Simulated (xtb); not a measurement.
C₁₅H₃F₁₈LaO₆, SMILES FC(F)(F)C1=CC(=[O]->[La]23([O]1)([O]C(=CC(=[O]->2)C(F)(F)F)C(F)(F)F)[O]C(=CC(=[O]->3)C(F)(F)F)C(F)(F)F)C(F)(F)F. All values are semi-empirical tight-binding results from xtb (GFN2-xTB unless named), good for trends rather than for accurate numbers. Geometry optimised at GFN2-xTB. Other conformers were not sampled.

For metal compounds this method's bond lengths and energies can be far off.

```json
{
  "orbital_gap": "2.35 eV",
  "zero_point_energy": "115.6 kcal/mol",
  "G − E(el) at 298.15 K (modified RRHO)": "69.5 kcal/mol"
}
```
